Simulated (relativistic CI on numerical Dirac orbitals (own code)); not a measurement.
# Calculated levels, Fm15+

Computed by Dirac-Coulomb-Breit CI, orbitals from a KLI potential per configuration, model QED (radiative potential, 1s self-energy scaled to tabulated hydrogen-like ionisation energies), unscaled Slater integrals (own radial code, finite nucleus).

CI space (outside the closed core [Xe] 4f14 5d10): 5f5.6s2, 5f4.6s2.6p, 5f5.6s.6p, 5f7, 5f6.6s, 5f4.6s2.6d, 5f3.6s2.6p.7s, 5f4.6s2.7s, 5f4.6s2.8s, 5f4.6s.7s2, 5f3.6s2.7s2, 5f2.6s2.6p.7s2, 5f3.6s.6p.7s2, 5f2.6s2.6d.7s2, 5f2.6s2.7s2.8s. Double excitations out of closed p, d and f shells are left out; levels of such configurations are missing from the list, as are those of other unlisted configurations, and high levels can miss mixing partners.

| No. | Configuration | Term | J | E (eV) | % | Lifetime (s) |
| --- | --- | --- | --- | --- | --- | --- |
| 1 | 5f4(5I).6p | 6K° | 9/2 | 0.0000 | 52 |  |
| 2 | 5f4(5I).6p | 4H° | 7/2 | 1.9132 | 47 | 5.97e-01 |
| 3 | 5f4(5I).6p | 6K° | 11/2 | 1.9627 | 54 | 4.98e-03 |
| 4 | 5f4(3F).6p | 4G° | 5/2 | 2.6584 | 23 | 4.70e+01 |
| 5 | 5f4(5I).6p | 4H° | 9/2 | 2.8335 | 29 | 1.58e-02 |
| 6 | 5f4(5I).6p | 6K° | 13/2 | 3.2630 | 34 | 1.55e-02 |
| 7 | 5f4(5F).6p | 6G° | 3/2 | 3.4081 | 50 | 1.46e-01 |
| 8 | 5f4.6s2.6p | 4K° | 15/2 | 4.0267 | 22 | 1.17e-01 |
| 9 | 5f4(3F).6p | 4F° | 3/2 | 4.0454 | 26 | 1.55e+00 |
| 10 | 5f4(5G).6p | 6H° | 5/2 | 4.0509 | 33 | 6.01e-02 |
| 11 | 5f4(3G).6p | 4H° | 7/2 | 4.1691 | 27 | 1.52e-02 |
| 12 | 5f4(5I).6p | 4H° | 9/2 | 4.4817 | 24 | 2.68e-03 |
| 13 | 5f4(5I).6p | 4H° | 11/2 | 4.6123 | 26 | 5.13e-03 |
| 14 | 5f4(3K).6p | 2L° | 17/2 | 4.6623 | 21 | 3.98e-01 |
| 15 | 5f4(5F).6p | 4D° | 5/2 | 4.7141 | 17 | 2.22e-02 |
| 16 | 5f4(5S).6p | 6P° | 3/2 | 4.7643 | 40 | 1.15e-01 |
| 17 | 5f4(3F).6p | 4G° | 7/2 | 5.0324 | 22 | 4.22e-03 |
| 18 | 5f4(3K).6p | 4L° | 13/2 | 5.5804 | 36 | 2.86e-03 |
| 19 | 5f4(5F).6p | 4D° | 1/2 | 5.6466 | 43 | 1.18e-02 |
| 20 | 5f4(5F).6p | 4F° | 7/2 | 5.7328 | 19 | 4.69e-03 |
| 21 | 5f4(5F).6p | 4D° | 5/2 | 5.7710 | 13 | 1.87e-02 |
| 22 | 5f4(5I).6p | 4I° | 13/2 | 5.7800 | 22 | 4.11e-03 |
| 23 | 5f4(3L).6p | 4M° | 15/2 | 6.0440 | 28 | 3.69e-03 |
| 24 | 5f4(3G).6p | 4F° | 9/2 | 6.0913 | 22 | 1.36e-02 |
| 25 | 5f4(5G).6p | 4F° | 5/2 | 6.1433 | 21 | 7.70e-03 |
| 26 | 5f4(3G).6p | 2H° | 11/2 | 6.1460 | 15 | 8.33e-03 |
| 27 | 5f4(5G).6p | 4F° | 3/2 | 6.2440 | 25 | 1.29e-02 |
| 28 | 5f4(3K).6p | 4I° | 15/2 | 6.3922 | 26 | 1.67e-02 |
| 29 | 5f4(5F).6p | 6G° | 9/2 | 6.5571 | 25 | 3.50e-03 |
| 30 | 5f4(3K).6p | 2I° | 11/2 | 6.6132 | 33 | 3.07e-03 |
| 31 | 5f4(5F).6p | 6F° | 7/2 | 6.6541 | 22 | 5.35e-03 |
| 32 | 5f4(3M).6p | 4N° | 17/2 | 6.8698 | 28 | 4.27e-03 |
| 33 | 5f4(5D).6p | 6F° | 1/2 | 6.9573 | 34 | 5.49e-02 |
| 34 | 5f4(5G).6p | 6H° | 9/2 | 6.9705 | 31 | 1.73e-03 |
| 35 | 5f4(3P).6p | 4D° | 3/2 | 6.9798 | 24 | 4.43e-03 |
| 36 | 5f4(3G).6p | 4H° | 7/2 | 7.0078 | 22 | 3.22e-03 |
| 37 | 5f4(1D).6p | 2F° | 5/2 | 7.0631 | 29 | 2.93e-03 |
| 38 | 5f4(3F).6p | 2D° | 3/2 | 7.3726 | 25 | 5.96e-03 |
| 39 | 5f4(3L).6p | 2K° | 13/2 | 7.4008 | 25 | 4.08e-03 |
| 40 | 5f4(3P).6p | 4D° | 1/2 | 7.4114 | 59 | 9.98e-03 |
| 41 | 5f4.6s2.6p | 4F° | 5/2 | 7.4460 | 17 | 3.97e-03 |
| 42 | 5f4(3G).6p | 4H° | 7/2 | 7.5756 | 19 | 3.93e-03 |
| 43 | 5f4(5D).6p | 4P° | 1/2 | 7.6376 | 37 | 3.09e-02 |
| 44 | 5f4(3M).6p | 2L° | 15/2 | 7.7773 | 25 | 1.02e-02 |
| 45 | 5f4(5F).6p | 6D° | 9/2 | 7.8613 | 25 | 1.14e-02 |

Energies count from the lowest computed level; ° marks odd parity; lifetimes are radiative, by E1, M1, E2, M2, E3 decay to levels of this space only. Percentages are summed over parent terms; the parents shown are those of the largest component, closed shells are left out there.

The mean weight of the leading LS term, summed over parents, in these 45 levels is 29 %, and that of the leading jj configuration (from the same eigenvectors) 69 %, so jj coupling describes them better and the LS labels are nominal.

At this charge transitions that keep the count of f electrons are usually good to a few per cent. Terms inside the open d or f shell come out 10 to 20 % too wide with unscaled integrals. Levels and lines within the n = 5 or 6 shells can be off by up to 10 % or somewhat more, and those that change n by about 2 %, since core polarisation is missing. Levels that differ in their count of f electrons can be misplaced by several ten thousand cm⁻¹, since the correlation energy of f electrons is missing or only estimated; rates across such gaps can be off by orders of magnitude. The computed lowest level isn't the tabulated ground level, which NIST ASD gives as 5f5 °; for such ions that label comes from theory and may be the wrong one.

LS names give the leading component of a level, which can be under half, so a name can repeat, a term be missing and a line seem to break the LS rules.

Cost: the run behind this took 9.8 s (wall time) on one thread of Intel Xeon Platinum 8375C (Ice Lake). The host was shared with other jobs.
